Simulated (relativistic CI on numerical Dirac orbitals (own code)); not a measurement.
## Calculated levels, Ds⁶⁵⁺

Method of calculation: Dirac-Coulomb-Breit CI, orbitals from a KLI potential per configuration, model QED, unscaled Slater integrals (own radial code, finite nucleus).

CI space (outside the closed core [Ar] 3d10): 4s2 4p6 4d9, 4s2 4p6 4d8 4f, 4s2 4p5 4d10, 4s2 4p5 4d9 4f, 4s 4p6 4d10, 4s 4p6 4d9 4f, 4s2 4p6 4d8 5s, 4s2 4p6 4d7 4f 5s, 4s2 4p6 4d8 5p, 4s2 4p5 4d9 5s, 4s2 4p6 4d8 5f, 4s2 4p6 4d7 5s 5p, 4p6 4d10 4f, 4s2 4p5 4d9 5d, 4s2 4p6 4d8 6p, 4p6 4d10 5p, 4p6 4d9 4f2, 4p6 4d8 4f3, 4p5 4d10 4f2, 4p5 4d9 4f3, 4p6 4d8 4f2 5s, 4s2 4p6 4d7 5s2, 4s2 4p6 4d6 4f 5s2, 4s2 4p5 4d7 4f 5s2, 4s 4p6 4d7 4f 5s2, 4p6 4d10 5s, 4p5 4d10 4f 5s. Double excitations out of closed p, d and f shells are left out; levels of such configurations are missing from the list, as are those of other unlisted configurations, and high levels can miss mixing partners. These lack a partner that the ground configuration has and come out too high: 4s2 4p6 4d8 5p, 4s2 4p5 4d9 5s, 4s2 4p6 4d8 5f, 4s2 4p5 4d9 5d, 4s2 4p6 4d8 6p.

The lowest level is 4s2 4p6 4d9 2D_5/2, with 100 % of that term; Hund's rules for 4s2 4p6 4d9 give 2D with J = 5/2, in agreement.

```csv
No.,Configuration,Term,J,E (eV),%,Next component (%),Landé g
1,4s2 4p6 4d9,2D,5/2,0.000,100,,1.188
2,4s2 4p6 4d9,2D,3/2,138.307,100,,0.787
3,4s2 4p6 4d8 4f,2F°,5/2,365.476,29,26 4D°,1.132
4,4s2 4p6 4d8 4f,4P°,3/2,368.393,35,20 4D°,1.477
5,4s2 4p6 4d8 4f,4F°,7/2,369.677,37,22 2G°,1.126
6,4s2 4p6 4d8 4f,2I°,13/2,372.351,46,31 4I°,1.059
7,4s2 4p6 4d8 4f,4G°,9/2,374.635,32,24 2H°,1.084
8,4s2 4p6 4d8 4f,2F°,5/2,375.669,38,20 4F°,1.077
9,4s2 4p6 4d8 4f,4H°,11/2,377.005,35,31 2H°,1.083
10,4s2 4p6 4d8 4f,2G°,7/2,381.047,34,23 4F°,1.056
11,4s2 4p6 4d8 4f,2D°,3/2,382.218,47,25 4D°,0.902
12,4s2 4p6 4d8 4f,2H°,9/2,385.368,37,26 2G°,1.023
13,4s2 4p6 4d8 4f,2P°,1/2,386.361,50,46 4D°,0.402
14,4s2 4p6 4d8 4f,2F°,5/2,398.711,55,23 4G°,0.876
15,4s2 4p6 4d8 4f,4I°,15/2,411.774,82,18 2K°,1.165
16,4s2 4p6 4d8 4f,2P°,1/2,412.740,46,32 2S°,1.298
17,4s2 4p6 4d8 4f,2G°,9/2,413.465,53,32 4F°,1.156
18,4s2 4p6 4d8 4f,4H°,13/2,416.032,68,29 2I°,1.168
19,4s2 4p6 4d8 4f,2F°,7/2,419.596,50,24 4D°,1.150
20,4s2 4p6 4d8 4f,2H°,11/2,420.006,47,46 4G°,1.155
21,4s2 4p6 4d8 4f,2P°,3/2,423.831,38,27 2D°,1.195
22,4s2 4p6 4d8 4f,2G°,9/2,427.085,47,37 4F°,1.154
23,4s2 4p6 4d8 4f,2D°,5/2,430.705,48,26 2F°,1.128
24,4s2 4p6 4d8 4f,4G°,11/2,431.138,50,41 2H°,1.157
25,4s2 4p6 4d8 4f,2D°,3/2,435.175,38,34 2P°,1.157
26,4s2 4p6 4d8 4f,2F°,7/2,443.510,53,21 4D°,1.140
27,4s2 4p6 4d8 4f,2F°,5/2,446.040,26,24 2D°,1.139
28,4s2 4p6 4d8 4f,2F°,7/2,446.327,29,22 4F°,1.101
29,4s2 4p5 4d10,2P°,3/2,474.178,66,12 4s2 4p6 4d8 4f 2P°,1.343
30,4s2 4p6 4d8 4f,4F°,3/2,500.064,74,12 2D°,0.561
31,4s2 4p6 4d8 4f,4D°,1/2,505.091,42,34 4P°,1.298
32,4s2 4p6 4d8 4f,4G°,5/2,505.855,38,34 4F°,0.842
33,4s2 4p6 4d8 4f,4I°,11/2,508.012,61,25 2I°,0.962
34,4s2 4p6 4d8 4f,4H°,9/2,509.431,48,29 2G°,0.992
35,4s2 4p6 4d8 4f,4D°,3/2,509.577,31,29 4F°,0.998
36,4s2 4p6 4d8 4f,4H°,7/2,510.292,36,28 4G°,0.893
37,4s2 4p6 4d8 4f,2K°,13/2,512.000,76,16 2I°,0.959
38,4s2 4p6 4d8 4f,2G°,9/2,515.078,30,27 2H°,0.976
39,4s2 4p6 4d8 4f,2F°,5/2,516.775,31,31 2D°,1.030
40,4s2 4p6 4d8 4f,4D°,1/2,519.835,59,24 2P°,0.552
41,4s2 4p6 4d8 4f,2F°,7/2,519.867,42,30 2G°,1.050
42,4s2 4p6 4d8 4f,4D°,3/2,525.230,49,25 2D°,0.956
43,4s2 4p6 4d8 4f,4G°,5/2,527.044,36,28 2D°,0.991
44,4s2 4p6 4d8 4f,2I°,11/2,527.292,68,23 2H°,0.971
45,4s2 4p6 4d8 4f,4G°,7/2,528.176,48,31 2G°,0.981
46,4s2 4p6 4d8 4f,2H°,9/2,530.724,52,28 2G°,0.983
47,4s2 4p6 4d8 4f,4F°,9/2,546.695,54,31 4G°,1.227
48,4s2 4p6 4d8 4f,4P°,1/2,549.141,30,30 2P°,1.489
49,4s2 4p6 4d8 4f,4I°,13/2,549.995,59,26 2I°,1.107
50,4s2 4p6 4d8 4f,2G°,7/2,551.060,41,23 4D°,1.069
51,4s2 4p6 4d8 4f,2D°,3/2,551.618,34,30 2P°,1.149
52,4s2 4p6 4d8 4f,4H°,11/2,552.977,47,28 4G°,1.140
53,4s2 4p6 4d8 4f,4P°,5/2,553.561,34,23 4D°,1.269
54,4s2 4p6 4d8 4f,2K°,15/2,554.364,82,18 4I°,1.079
55,4s2 4p6 4d8 4f,2F°,7/2,556.652,38,26 2G°,1.111
56,4s2 4p6 4d8 4f,2F°,5/2,558.537,51,25 2D°,1.011
57,4s2 4p6 4d8 4f,4G°,11/2,559.233,37,29 2I°,1.092
58,4s2 4p6 4d8 4f,2H°,9/2,559.722,37,28 4F°,1.067
59,4s2 4p6 4d8 4f,2F°,7/2,564.168,81,7 2G°,1.119
60,4s2 4p6 4d8 4f,2D°,5/2,564.664,73,13 2F°,1.130
61,4s2 4p6 4d8 4f,2D°,3/2,565.687,46,21 4P°,1.244
62,4s2 4p6 4d8 4f,4G°,9/2,568.659,54,33 2G°,1.154
63,4s2 4p6 4d8 4f,2I°,13/2,568.764,83,11 4H°,1.076
64,4s2 4p6 4d8 4f,4D°,7/2,569.633,51,23 2G°,1.204
65,4s2 4p6 4d8 4f,2D°,5/2,571.198,46,28 4D°,1.150
66,4s2 4p6 4d8 4f,2G°,9/2,571.472,66,26 2H°,1.055
67,4s2 4p6 4d8 4f,2G°,7/2,571.657,41,40 2F°,1.045
68,4s2 4p6 4d8 4f,2H°,11/2,572.231,67,18 4G°,1.087
69,4s2 4p6 4d8 4f,2P°,3/2,572.880,60,19 4s2 4p5 4d10 2P°,1.283
70,4s2 4p6 4d8 4f,2F°,5/2,585.520,43,29 4G°,0.835
```

Energies count from the lowest computed level; ° marks odd parity.

The mean weight of the leading LS term, summed over parents, in these 70 levels is 50 %, and that of the leading jj configuration (from the same eigenvectors) 97 %, so jj coupling describes them better and the LS labels are nominal.

At this charge energies of transitions that change n are usually good to better than 1 %, and those within a shell (Δn = 0) to a few per cent.

LS names give the leading component of a level, which can be under half, so a name can repeat, a term be missing and a line seem to break the LS rules.

The calculation behind this took 11 s on one thread of Arm Neoverse V1. The host was shared with other jobs, which can slow a run.
